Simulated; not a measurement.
Ionisation ladder of astatine, from At LXVII to At LXXXV. Each ion is in the ground configuration listed by NIST, and IE = E(next ion) - E(this ion), with E = 0 for the bare nucleus. Calculated with a radial shooting solver on a logarithmic mesh with Libxc functionals: scalar-relativistic Kohn-Sham, LDA (Slater exchange, VWN5 correlation), spin-polarised, spherical densities, finite nucleus; open shells are filled with parallel spins first (spin-orbit coupling, left out, can overturn this in heavy ions); Fermi nuclear charge, rms radius 5.5391 fm.

| species | configuration | E (hartree) | IE, Delta-SCF (eV) | -e(HOMO) (eV) | HOMO | IE, NIST (eV) | kind | error (eV) |
|---|---|---|---|---|---|---|---|---|
| At LXVII | [Ar] 3d1 | -17976.5385 | 7492.1 | 7414.2 | 3d up | 7570 | theory | -77.9 |
| At LXVIII | [Ar] | -17701.2090 | 8226.9 | 8160.1 | 3p | 8030 | theory | +196.9 |
| At LXIX | [Ne] 3s2 3p5 | -17398.8751 | 8370.9 | 8304.3 | 3p down | 8180 | theory | +190.9 |
| At LXX | [Ne] 3s2 3p4 | -17091.2507 | 8512.8 | 8447.3 | 3p down | 8330 | theory | +182.8 |
| At LXXI | [Ne] 3s2 3p3 | -16778.4119 | 8696.2 | 8627.2 | 3p up | 8480 | theory | +216.2 |
| At LXXII | [Ne] 3s2 3p2 | -16458.8309 | 8843.1 | 8774.3 | 3p up | 9330 | theory | -486.9 |
| At LXXIII | [Ne] 3s2 3p1 | -16133.8543 | 8987.7 | 8920.0 | 3p up | 9500 | theory | -512.3 |
| At LXXIV | [Ne] 3s2 | -15803.5626 | 9863.2 | 9801.4 | 3s | 9830 | theory | +33.2 |
| At LXXV | [Ne] 3s1 | -15441.0959 | 10022.1 | 9960.0 | 3s up | 9990 | theory | +32.1 |
| At LXXVI | [Ne] | -15072.7895 | 21953 | 21769 | 2p | 21210 | theory | +743.0 |
| At LXXVII | [He] 2s2 2p5 | -14266.0314 | 22343 | 22160 | 2p down | 21600 | theory | +742.7 |
| At LXXVIII | [He] 2s2 2p4 | -13444.9510 | 22725 | 22546 | 2p down | 22030 | theory | +694.9 |
| At LXXIX | [He] 2s2 2p3 | -12609.8250 | 23241 | 23049 | 2p up | 22420 | theory | +820.7 |
| At LXXX | [He] 2s2 2p2 | -11755.7466 | 23641 | 23450 | 2p up | 25580 | theory | -1939.5 |
| At LXXXI | [He] 2s2 2p1 | -10886.9735 | 24033 | 23846 | 2p up | 26090 | theory | -2057.5 |
| At LXXXII | [He] 2s2 | -10003.7943 | 26786 | 26637 | 2s | 26730 | theory | +56.4 |
| At LXXXIII | [He] 2s1 | -9019.4125 | 27188 | 27036 | 2s up | 27139.0 | theory | +49.0 |
| At LXXXIV | [He] | -8020.2737 | 108267 | 107660 | 1s | 107930.0 | theory | +337.3 |
| At LXXXV | 1s1 | -4041.5243 | 109975 | 109365 | 1s up | 109887 | theory | +88.3 |

Reference values: NIST Atomic Spectra Database (exp. = measured, semi-emp. = semi-empirical, theory = theoretical value adopted there). Errors are taken from the NIST values before rounding. The ionisation energy per charge of the ion left behind rises most, in proportion, at At LXXXIV ([He]), from 327.57 to 1288.9 eV. Open shells are spherical and high-spin; term and fine-structure splittings are not resolved. Spin-orbit splitting is averaged out at the scalar-relativistic level.

Cost: 19 timed runs behind this needed 0.03 to 0.13 s of wall time each (median 0.08 s), on one thread (processor not recorded).
